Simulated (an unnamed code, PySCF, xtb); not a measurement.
Breaking the Al1–H2 bond in AlH5Si (SMILES [AlH2][SiH3]) (multiplicity 1 held, fragments rigid). Energies count from the point at 1.583 Å.
Geometry at that point (charge 0, multiplicity 1):
```xyz
7

Al     0.0339    -0.6045    -1.1593
H     -1.2881    -0.7373    -2.0206
H      1.3858    -1.1878    -1.7414
Si    -0.0279     0.5276     1.0239
H     -0.0393     2.0039     0.8270
H      1.1451     0.2081     1.8784
H     -1.2539     0.1849     1.7925
```

Restricted levels (R-, RO-) in cc, def2 and unpolarised 6-31G sets keep to the state of the molecule at rest. U- levels take the lowest unrestricted solution at each point, which mixes spins at long bonds. Levels need not reach the same state.

Correlated levels freeze the cores. Rows in 3-21G, 6-31G* carry no dispersion term and start afresh at each structure (6-31G* with six Cartesian d functions). MP2/6-31G* freezes PySCF's default core.

Codes used: the unnamed code with Gaussian orbitals; PySCF for 3-21G rows, 6-31G* rows; xtb for the GFN methods. Each number belongs to the level named beside it. The GFN methods have no spin term and hold the electronic entropy of 300 K.

| level | energy at R = 5.067 Å (eV) |
|---|---|
| GFN2-xTB | 4.520 |
| R-HF/3-21G | 6.873 |
| U-HF/6-31G* | 2.872 |
| R-HF/cc-pV(T+d)Z | 6.481 |
| U-PBE/cc-pV(T+d)Z | 3.475 |
| R-B3LYP/cc-pV(T+d)Z | 4.954 |
| R-wB97X-V/cc-pV(T+d)Z | 6.110 |
| R-MP2/6-31G* | [?] |
| R-CCSD(T)/cc-pV(T+d)Z | 3.163 |

On a closed-shell reference, coupled cluster ends too high or turns over as a bond is pulled this far, so the R-CCSD(T) value of 3.163 eV (T1 = 0.12) reflects a failure of the method and is not the bond's true energy.

Question: What belongs in the gaps?

Answer: 
- R-MP2/6-31G*, energy at R = 5.067 Å (eV): 4.759

Doubts at one or more of the structures used: a restricted determinant that unrestricted orbitals would lower (R-HF/3-21G, R-HF/cc-pV(T+d)Z, R-B3LYP/cc-pV(T+d)Z, R-wB97X-V/cc-pV(T+d)Z, R-MP2/6-31G*, R-CCSD(T)/cc-pV(T+d)Z); a spin-contaminated determinant (U-HF/6-31G*, U-PBE/cc-pV(T+d)Z); other coupled-cluster roots lie near (R-CCSD(T)/cc-pV(T+d)Z); T1 above 0.05 (R-CCSD(T)/cc-pV(T+d)Z).
